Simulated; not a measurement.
Cm14+, 82 electrons, occupied as [Hg] 6p(1/2: 2, 3/2: 0) (not the ground configuration).

All-electron calculation, Dirac Kohn-Sham, BLYP, spin-unpolarised, spherical densities, finite nucleus; Fermi nuclear charge, rms radius 5.8153 fm. Program: a radial shooting solver on a logarithmic mesh with Libxc functionals.

Energy parts (eV):
total: -851398.40
kinetic: 1067149.70
electron-nucleus: -2198483.39
Hartree: 293799.74
exchange-correlation: -13864.46

Orbitals (lengths in bohr, moments of r in powers of bohr; r(90%) holds 90 % of the orbital's charge):
orbital,occ.,eigenvalue (eV),r(90%),<1/r>,<r>
1s1/2,2,-128627.8,0.0238,132.4,0.01281
2s1/2,2,-24632.47,0.0840,33.81,0.05290
2p1/2,2,-23827.44,0.0724,33.83,0.04254
2p3/2,4,-19087.77,0.0868,23.94,0.05333
3s1/2,2,-6499.132,0.204,12.25,0.1380
3p1/2,2,-6125.153,0.196,12.17,0.1292
3p3/2,4,-5020.762,0.223,9.548,0.1485
3d3/2,4,-4425.603,0.199,9.451,0.1278
3d5/2,6,-4207.102,0.206,8.947,0.1334
4s1/2,2,-1887.696,0.428,5.262,0.2985
4p1/2,2,-1715.594,0.429,5.156,0.2959
4p3/2,4,-1420.706,0.481,4.257,0.3333
4d3/2,4,-1146.371,0.485,4.082,0.3281
4d5/2,6,-1092.860,0.501,3.905,0.3391
4f5/2,6,-732.0890,0.499,3.658,0.3237
4f7/2,8,-717.5812,0.506,3.592,0.3290
5s1/2,2,-620.5734,0.855,2.393,0.6076
5p1/2,2,-550.4842,0.887,2.290,0.6263
5p3/2,4,-474.0773,0.988,1.962,0.6988
5d3/2,4,-368.8741,1.08,1.774,0.7551
5d5/2,6,-356.6921,1.11,1.711,0.7771
6s1/2,2,-268.8532,1.62,1.181,1.168
6p1/2,2,-242.1837,1.71,1.114,1.231
6p3/2,0,-219.9838,1.87,0.9935,1.347

The highest occupied level is 6p1/2 at -242.18 eV. The electron density at the nucleus is 8.677e+06 e/bohr^3. The density falls to 0.001 e/bohr^3 at r = 2.36 bohr.

The run behind this needed 0.21 s on one thread (processor not recorded).
